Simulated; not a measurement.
`CCC[SiH2]S` + `O[SiH](F)F` → `F[SiH](F)O[SiH2]S` + propane  (ligand exchange at the Si–C bond)

Isolated molecules relaxed with PBE0-D4/def2-TZVP; ΔE leaves out vibrations. CCSD(T)/CBS is the MP2 limit (def2-TZVPP, def2-QZVPP) plus CCSD(T) − MP2 in def2-TZVPP, frozen cores. Functionals use def2-TZVPP. B3LYP here is the variant with VWN-RPA as its local correlation; programs differ in this. Each species was taken in one conformer, which may not be the lowest.

`CCC[SiH2]S`:

Cartesian coordinates in Å:
```
C 1.092 -1.912 0.312
C 0.511 -0.643 -0.290
C -0.139 0.264 0.750
Si -0.823 1.862 0.059
S -2.343 1.547 -1.421
H 0.317 -2.496 0.815
H 1.545 -2.547 -0.453
H 1.862 -1.678 1.052
H 1.301 -0.094 -0.816
H -0.231 -0.911 -1.050
H 0.591 0.533 1.526
H -0.951 -0.265 1.261
H -1.509 2.653 1.113
H 0.282 2.669 -0.528
H -1.505 1.019 -2.330
```

`O[SiH](F)F`:

```xyz
6

O    -0.553   -0.988    0.583
Si    0.028    0.384   -0.038
F    -0.193    0.442   -1.606
F     1.595    0.490    0.173
H    -0.232   -1.839    0.281
H    -0.645    1.510    0.608
```

`F[SiH](F)O[SiH2]S`:

Z-matrix (Å, degrees):
```
Si
F 1 1.581
O 1 1.598 2 109.8
F 1 1.581 2 106.8 3 118.9
H 1 1.464 2 109.5 3 -122.8
Si 3 1.637 1 161.0 2 48.8
S 6 2.121 3 111.6 1 -178.4
H 6 1.479 3 109.3 1 -62.2
H 6 1.480 3 107.8 1 60.2
H 7 1.344 6 94.4 3 -75.5
```

`CCC`:

Z-matrix (Å, degrees):
```
C
C 1 1.519
H 1 1.094 2 111.1
H 1 1.094 2 111.1 3 119.5
H 1 1.093 2 111.7 3 -120.3
C 2 1.519 1 112.7 3 -59.7
H 2 1.095 1 109.5 3 178.2
H 2 1.095 1 109.5 3 62.4
H 6 1.094 2 111.0 1 59.7
H 6 1.093 2 111.7 1 -180.0
H 6 1.094 2 111.1 1 -59.7
```

```json
{"level": "PBE0-D4", "ΔE (kcal/mol)": "-25.7", "difference from CCSD(T)/CBS": "1.8"}
{"level": "B3LYP-D4", "ΔE (kcal/mol)": "-28.7", "difference from CCSD(T)/CBS": "-1.2"}
{"level": "ωB97X-V", "ΔE (kcal/mol)": "-27.4", "difference from CCSD(T)/CBS": "0.1"}
{"level": "ωB97M-V", "ΔE (kcal/mol)": "-27.1", "difference from CCSD(T)/CBS": "0.4"}
{"level": "B2PLYP", "ΔE (kcal/mol)": "-29.1", "difference from CCSD(T)/CBS": "-1.6"}
{"level": "PBE", "ΔE (kcal/mol)": "-24.9", "difference from CCSD(T)/CBS": "2.6"}
{"level": "B3LYP", "ΔE (kcal/mol)": "-29.5", "difference from CCSD(T)/CBS": "-2.0"}
{"level": "HF/def2-TZVPP", "ΔE (kcal/mol)": "-34.0", "difference from CCSD(T)/CBS": "-6.5"}
{"level": "CCSD/def2-TZVPP", "ΔE (kcal/mol)": "-28.4", "difference from CCSD(T)/CBS": "-0.9"}
{"level": "CCSD(T)/def2-TZVPP", "ΔE (kcal/mol)": "-27.5", "difference from CCSD(T)/CBS": "0.0"}
{"level": "HF/def2-QZVPP", "ΔE (kcal/mol)": "-34.6", "difference from CCSD(T)/CBS": "-7.1"}
{"level": "MP2/def2-QZVPP", "ΔE (kcal/mol)": "-27.5", "difference from CCSD(T)/CBS": "0.0"}
{"level": "SCS-MP2/def2-QZVPP", "ΔE (kcal/mol)": "-28.9", "difference from CCSD(T)/CBS": "-1.4"}
{"level": "HF/CBS(def2)", "ΔE (kcal/mol)": "-34.6", "difference from CCSD(T)/CBS": "-7.1"}
{"level": "MP2/CBS(def2)", "ΔE (kcal/mol)": "-27.3", "difference from CCSD(T)/CBS": "0.2"}
{"level": "CCSD/CBS(def2)", "ΔE (kcal/mol)": "-28.5", "difference from CCSD(T)/CBS": "-1.0"}
{"level": "CCSD(T)/CBS", "ΔE (kcal/mol)": "-27.5", "difference from CCSD(T)/CBS": "0"}
```

Largest T1 diagnostic among the species: 0.012.

In def2-TZVPP, CCSD(T) changes the Hartree–Fock value by +6.5 kcal/mol (the triples alone add +1.0 kcal/mol) and MP2 changes it by +6.7 kcal/mol. From PBE to PBE0 (25 % exact exchange), in def2-TZVPP and without D4, ΔE moves by −1.3 kcal/mol. The D4 term adds +0.8 kcal/mol with B3LYP and +0.4 kcal/mol with PBE0; it sums over pairs of atoms, weighted by their polarisabilities, and B3LYP, whose exchange is more repulsive, gets the larger term.

CCSD(T)/CBS has its own doubt, a few kJ/mol and more with outer-core shells, so smaller differences from it don't rank the levels.

Wall-clock times of runs on species here (6 to 15 atoms): PBE0-D4/def2-TZVPP single point (4 runs), 2 to 4.9 s each on 2 to 4 threads, plus one NVIDIA H100 GPU for one of the runs; wB97X-V/def2-TZVPP single point (4 runs), 3.8 to 12 s each on 2 to 4 threads, plus one NVIDIA H100 GPU for one of the runs; B97M-V/def2-TZVPP single point (2 runs), 4.9 to 9 s each on 2 threads; PBE0-D4/def2-TZVP relaxation (4 runs), 12 to 65 s each on 2 to 4 threads, plus one NVIDIA H100 GPU for one of the runs; MP2/def2-QZVPP single point (4 runs), 4.8 to 32 s each on 2 to 4 threads, plus one NVIDIA H100 GPU for one of the runs; PBE0-D4/def2-TZVP vibrational analysis (2 runs), 49 s to 1.7 min each on 2 threads. They ran on AMD EPYC 7R13 or Arm Neoverse V1 (where recorded). Some hosts and some GPUs were shared, and the program was a development build.
